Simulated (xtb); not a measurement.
SbSi28H36 nanodot (central Si replaced) (charge 0, multiplicity 2), GFN2-xTB run with xtb 6.7.1. Convergence was not reached.

```
xtb start.xyz --ohess tight --gfn 2 --chrg 0 --uhf 1 --iterations 400

# start.xyz
65

Sb     0.000000     0.000000     0.000000
Si    -1.357500    -1.357500     1.357500
Si    -1.357500     1.357500    -1.357500
Si     1.357500    -1.357500    -1.357500
Si     1.357500     1.357500     1.357500
Si    -2.715000    -2.715000     0.000000
Si    -2.715000     0.000000    -2.715000
Si    -2.715000     0.000000     2.715000
Si    -2.715000     2.715000     0.000000
Si     0.000000    -2.715000    -2.715000
Si     0.000000    -2.715000     2.715000
Si     0.000000     2.715000    -2.715000
Si     0.000000     2.715000     2.715000
Si     2.715000    -2.715000     0.000000
Si     2.715000     0.000000    -2.715000
Si     2.715000     0.000000     2.715000
Si     2.715000     2.715000     0.000000
Si    -4.072500    -1.357500    -1.357500
Si    -4.072500     1.357500     1.357500
Si    -1.357500    -4.072500    -1.357500
Si    -1.357500    -1.357500    -4.072500
Si    -1.357500     1.357500     4.072500
Si    -1.357500     4.072500     1.357500
Si     1.357500    -4.072500     1.357500
Si     1.357500    -1.357500     4.072500
Si     1.357500     1.357500    -4.072500
Si     1.357500     4.072500    -1.357500
Si     4.072500    -1.357500     1.357500
Si     4.072500     1.357500    -1.357500
H     -3.557900    -3.557900     0.842900
H     -3.557900     0.842900    -3.557900
H     -3.557900    -0.842900     3.557900
H     -3.557900     3.557900    -0.842900
H      0.842900    -3.557900    -3.557900
H     -0.842900    -3.557900     3.557900
H     -0.842900     3.557900    -3.557900
H      0.842900     3.557900     3.557900
H      3.557900    -3.557900    -0.842900
H      3.557900    -0.842900    -3.557900
H      3.557900     0.842900     3.557900
H      3.557900     3.557900     0.842900
H     -4.915400    -2.200400    -2.200400
H     -4.915400    -0.514600    -0.514600
H     -4.915400     0.514600     0.514600
H     -4.915400     2.200400     2.200400
H     -2.200400    -4.915400    -2.200400
H     -0.514600    -4.915400    -0.514600
H     -2.200400    -2.200400    -4.915400
H     -0.514600    -0.514600    -4.915400
H     -2.200400     2.200400     4.915400
H     -0.514600     0.514600     4.915400
H     -2.200400     4.915400     2.200400
H     -0.514600     4.915400     0.514600
H      0.514600    -4.915400     0.514600
H      2.200400    -4.915400     2.200400
H      0.514600    -0.514600     4.915400
H      2.200400    -2.200400     4.915400
H      0.514600     0.514600    -4.915400
H      2.200400     2.200400    -4.915400
H      0.514600     4.915400    -0.514600
H      2.200400     4.915400    -2.200400
H      4.915400    -2.200400     2.200400
H      4.915400    -0.514600     0.514600
H      4.915400     0.514600    -0.514600
H      4.915400     2.200400    -2.200400
```

The last lines of the output:

```
        76        1.9199           -0.3951415             -10.7523
        77        1.0779           -0.3905033             -10.6261 (HOMO)
        78        0.0023           -0.3789325             -10.3113 (LUMO)
        79                         -0.3504016              -9.5349
        80                         -0.3449225              -9.3858
        81                         -0.3278014              -8.9199
        82                         -0.3256120              -8.8604
       ...                                ...                  ...
       297                          4.0776564             110.9587
      -------------------------------------------------------------
                  HL-Gap            0.0115708 Eh            0.3149 eV
             Fermi-level           -0.3887682 Eh          -10.5789 eV


         :::::::::::::::::::::::::::::::::::::::::::::::::::::
         ::                     SUMMARY                     ::
         :::::::::::::::::::::::::::::::::::::::::::::::::::::
         :: total energy             -83.820894830738 Eh    ::
         :: gradient norm              3.916434160143 Eh/a0 ::
         :: HOMO-LUMO gap              0.314857871388 eV    ::
         ::.................................................::
         :: SCC energy               -84.417344898063 Eh    ::
         :: -> isotropic ES          -30.149551246591 Eh    ::
         :: -> anisotropic ES         -1.062626414472 Eh    ::
         :: -> anisotropic XC         -1.244982250878 Eh    ::
         :: -> dispersion             -0.167289974871 Eh    ::
         :: repulsion energy           0.596450067325 Eh    ::
         :: add. restraining           0.000000000000 Eh    ::
         :: total charge              -0.000001124737 e     ::
         :::::::::::::::::::::::::::::::::::::::::::::::::::::

last geometry written to: xtblast.xyz

########################################################################
[ERROR] Program stopped due to fatal error
-7- Geometry optimization failed
-6- xtb_geoopt: Trying to recover from failed geometry optimization
-5- xtb_geoopt: Geometry optimization did not converge
-4- optimizer_ancopt: Could not relax/optimize structure
-3- optimizer_relax: SCF not converged, aborting...
-2- xtb_calculator_singlepoint: Electronic structure method terminated
-1- scf: Self consistent charge iterator did not converge
########################################################################
```
